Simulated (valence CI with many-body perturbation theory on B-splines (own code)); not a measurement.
**Lr XC: fill in the table**

Computed by valence CI with perturbative core correlation (CI+MBPT): four valence electrons over a frozen Dirac-Fock core [Ne], a basis of 11 s, 11 p, 9 d, 7 f, 5 g, 2 h, 1 i functions for each j, with the one-electron correlation potential Σ1 (screened to all orders), the two-electron term Σ2, the three-electron term Σ3, Breit, model QED; selected single and double excitations, second order for the rest (own B-spline code, finite nucleus).

The last digits are not significant, and no measured levels were compared; by estimate large intervals hold to a few tenths of a per cent, small ones and those within an open d or f shell to about a per cent.

```
                     Level  E (× 10³ cm⁻¹)
        (3s^2 3p1/2^2) J=0            0.00
    (3s^2 3p1/2 3p3/2) J=1           15049
    (3s^2 3p1/2 3p3/2) J=2               ?
    (3s 3p1/2^2 3p3/2) J=2           17450
    (3s 3p1/2^2 3p3/2) J=1               ?
    (3s^2 3p1/2 3d3/2) J=2           17753
    (3s^2 3p1/2 3d3/2) J=1           18420
    (3s 3p1/2^2 3d3/2) J=1           20217
    (3s 3p1/2^2 3d3/2) J=2               ?
    (3s^2 3p1/2 3d5/2) J=2           21005
    (3s^2 3p1/2 3d5/2) J=3           21039
    (3s 3p1/2^2 3d5/2) J=3           23414
    (3s 3p1/2^2 3d5/2) J=2               ?
        (3s^2 3p3/2^2) J=2               ?
        (3s^2 3p3/2^2) J=0           30560
(3s 3p1/2 3p3/2^2) J=2 [a]               ?
    (3s 3p1/2 3p3/2^2) J=3           32591
    (3s 3p1/2 3p3/2^2) J=0           32677
(3s 3p1/2 3p3/2^2) J=2 [b]           32824
(3s 3p1/2 3p3/2^2) J=1 [a]           32868
```

Levels are named by their leading jj configuration (3d3/2^4 stands for four electrons in 3d with j = 3/2), which in mixed levels can hold well under half, so a name can repeat and another be missing. Letters in brackets count levels of one name in rising energy.

(1) The levels stand in rising order. What does the calculation give for the missing energies?

Results:

(1) (3s^2 3p1/2 3p3/2) J=2 15149; (3s 3p1/2^2 3p3/2) J=1 17708; (3s 3p1/2^2 3d3/2) J=2 20315; (3s 3p1/2^2 3d5/2) J=2 23599; (3s^2 3p3/2^2) J=2 30311; (3s 3p1/2 3p3/2^2) J=2 [a] 32344.

The calculation behind this needed 2.9 min on one thread of Arm Neoverse V2. The host was shared with other jobs.
